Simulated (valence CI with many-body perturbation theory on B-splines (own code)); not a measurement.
The numbers below are computed, except where a source is named.
# Basis-set convergence for Db⁺

Level of theory: relativistic CI+MBPT: four valence electrons over a frozen Dirac-Fock core [Rn] 5f14, a basis of 7 s, 7 p, 8 d, 6 f, 4 g, 1 h functions for each j, with the one-electron correlation potential Σ1, the two-electron term Σ2, the three-electron term Σ3, Breit, model QED; selected CI, second order for the rest, scaled by the run's own slope (own B-spline code, finite nucleus).

With an open or low-lying d shell, typical errors are a few hundred cm⁻¹, and configurations can be misplaced against each other by 1,000 to 3,000.

The reference run has the lowest level 6d2.7s2 3F_2 and an ionisation energy of 15.7211 eV. Its largest variational space holds 20000 state functions.

Names give the largest LS component (configuration and term), which can be under half, so a name can repeat, a term be missing and a line seem to break the LS rules; names also repeat where a configuration has a term twice. Letters in brackets count levels of one name in rising energy.

Changed runs:
A. basis 6 s, 6 p, 5 d, 5 f, 1 g
B. basis 5 s, 5 p, 4 d, 4 f

Excitation energies of the reference run in cm⁻¹, and shifts in cm⁻¹:

```
                 Level  Reference        A        B
          6d2.7s2 3P_0       5866      +38     -350
          6d2.7s2 3F_3       7680      -43      -30
          6d2.7s2 3P_2       8939      +40     -205
          6d2.7s2 3P_1       9304      +41     -339
           6d3.7s 5F_1      10928      +70     -241
          6d2.7s2 3F_4      12581      +15     +131
           6d3.7s 5F_2      12937      +86     -185
           6d3.7s 5F_3      16031      +66     -222
          6d2.7s2 1D_2      18176      +43      -85
       6d3.7s 5F_4 [a]      18493      +99      +93
       6d3.7s 5F_4 [b]      20013      +65     +120
       6d.7s2.7p 3F°_2      21132     -198     -598
Ionisation energy (eV)    15.7211  -0.0379  -0.1072
```

Cost: 3 timed runs behind this needed 1.8 to 2.9 min of wall time each, on one thread of Arm Neoverse V1. The hosts were shared, so the times are rough.
